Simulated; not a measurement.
C₁₀H₁₀O₂Ru⁻, that is RuCp(CO)2(eta1-allyl) with one electron more. The state is a doublet with charge -1. Geometry PBE-D4/def2-SVP, that of the neutral singlet; atoms count from 1.

Cartesian coordinates in Å:
```
Ru -0.078 0.623 0.148
C 0.483 2.043 1.855
C 1.512 2.103 0.869
C 2.118 0.793 0.774
C 1.461 -0.059 1.717
C 0.442 0.696 2.380
H -0.159 2.875 2.169
H 1.802 2.989 0.291
H 2.955 0.513 0.123
H 1.681 -1.121 1.882
H -0.223 0.330 3.171
C 0.005 0.942 -1.677
O 0.096 1.173 -2.815
C -1.914 0.872 0.153
O -3.063 1.075 0.201
C -0.354 -1.485 -0.276
C -1.353 -1.816 -1.319
C -1.079 -2.249 -2.567
H -0.652 -1.901 0.708
H 0.651 -1.864 -0.550
H -2.414 -1.673 -1.037
H -0.039 -2.400 -2.906
H -1.878 -2.460 -3.294
```

In the def2 sets Ru takes a core potential; there is no spin–orbit coupling. Single mean-field runs in def2-TZVP are fitted with def2-universal-jkfit. The highest occupied level of the charge -1 doublet lies above zero (up to 1.81 eV). By energy differences it is unbound by 0.47 eV (vertical, to the charge 0 singlet, at PBE0-D4/def2-TZVP) and held by the finite basis.

(1) Estimate the Mulliken populations from the PBE0/def2-TZVP orbitals of the program.

(2) Where does the spin sit?

(3) And the Mayer bond orders between bonded heavy atoms (over 0.3)?

## Answers

(1) 
```csv
atom,charge (e),spin (α − β),d electrons
Ru1,0.49,0.63,6.58
C2,-0.19,-0.02,–
C3,-0.18,0.06,–
C4,-0.21,-0.04,–
C5,-0.15,0.15,–
C6,-0.23,-0.02,–
H7,0.11,0.00,–
H8,0.10,0.00,–
H9,0.11,0.00,–
H10,0.11,-0.01,–
H11,0.11,0.00,–
C12,-0.03,0.03,–
O13,-0.21,-0.01,–
C14,-0.09,-0.02,–
O15,-0.23,-0.01,–
C16,-0.39,0.11,–
C17,-0.12,0.00,–
C18,-0.36,0.15,–
H19,0.08,0.00,–
H20,0.07,0.00,–
H21,0.08,0.00,–
H22,0.07,-0.01,–
H23,0.07,-0.01,–
```
Mulliken values and Mayer orders depend strongly on the basis.

(2) Summed by element: Ru 0.63, C 0.41, H -0.03, O -0.01, of 1 unpaired in all. Largest on single atoms: Ru1 0.63, C5 0.15, C18 0.15.

(3) Ru1–C2 0.31 (2.29 Å); Ru1–C4 0.33 (2.29 Å); Ru1–C6 0.33 (2.29 Å); Ru1–C12 1.27 (1.85 Å); Ru1–C14 1.25 (1.85 Å); Ru1–C16 0.60 (2.17 Å); C2–C3 1.40 (1.43 Å); C2–C6 1.20 (1.45 Å); C3–C4 1.25 (1.45 Å); C4–C5 1.26 (1.43 Å); C5–C6 1.36 (1.43 Å); C12–O13 2.11 (1.17 Å); C14–O15 2.09 (1.17 Å); C16–C17 1.16 (1.48 Å); C17–C18 1.82 (1.35 Å).
